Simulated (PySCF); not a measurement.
A structure optimised at ωB97X-D3(BJ)/def2-SVP, used in a PySCF frequency run:

```xyz
12

C      1.9825     0.2640     0.7525
C      1.3754    -0.0548    -0.3898
C     -0.0691     0.2058    -0.6798
C     -1.0466    -0.9603    -0.6220
C     -1.6156    -0.3119     0.4018
O     -0.7903     0.7913     0.4492
H      1.4301     0.7539     1.5591
H      3.0425     0.0442     0.9097
H      1.9291    -0.5410    -1.2029
H     -0.1942     0.8594    -1.5608
H     -1.1930    -1.8862    -1.1720
H     -2.4517    -0.4171     1.0979
```
Charge 0, spin multiplicity 1.

Question: Write its SMILES and formula.

Answer: C=C[C@H]1C=CO1, C5H6O

Question: What are its rotational constants (standard atomic weights)?

Answer: 8.4780, 3.0372, 2.6086 GHz
